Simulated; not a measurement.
Reactions of CH₃BrMg, SMILES `[CH3][Mg][Br]`.

Calculated with an electronic-structure code (gas phase, PBE0-D4/def2-TZVP geometries, no zero-point term in ΔE). CCSD(T)/CBS adds triple-zeta CCSD(T) − MP2 to the extrapolated MP2 energy (def2 sets, frozen cores). This one scheme is used for every species. DFT in def2-TZVPP. B3LYP here is the variant with VWN-RPA as its local correlation; programs differ in this. For Br, Mg, Se outer-core shells are correlated without core-valence functions, which leaves a few kJ/mol of doubt a bond. Scalar relativity is left out up to krypton. Each species was taken in one conformer, which may not be the lowest.

| reaction | CCSD(T)/CBS(def2) (kJ/mol) |
| --- | --- |
| `[CH3][Mg][Br]` + `C[Se][SiH2]O` → `CO[SiH2][Se]C` + `[MgH][Br]` | 88 |
| `[CH3][Mg][Br]` + `FC([SiH3])S` → `CSC(F)[SiH3]` + `[MgH][Br]` | 40 |
| `[CH3][Mg][Br]` + CH₃OH → `C[O][Mg][CH3]` + HBr | 91 |
| `[CH3][Mg][Br]` + `O[SiH3]` → `[CH3][Mg][O][SiH3]` + HBr | ? |

(1) Fill in the missing values. (Best estimate.)

Largest T1 diagnostic: 0.012, for `FC([SiH3])S`.

Answers

(1) Computed: `[CH3][Mg][Br]` + `O[SiH3]` → `[CH3][Mg][O][SiH3]` + HBr: +49.9 kJ/mol.

Wall-clock times of runs on species here: CCSD(T)/def2-TZVPP single point (11 runs), 0.89 s to 4 min each. They ran on 2 to 4 threads of various AMD EPYC and Arm Neoverse processors (where recorded), plus one NVIDIA H100 GPU for one of the runs. Some shared hosts and GPUs; development build.
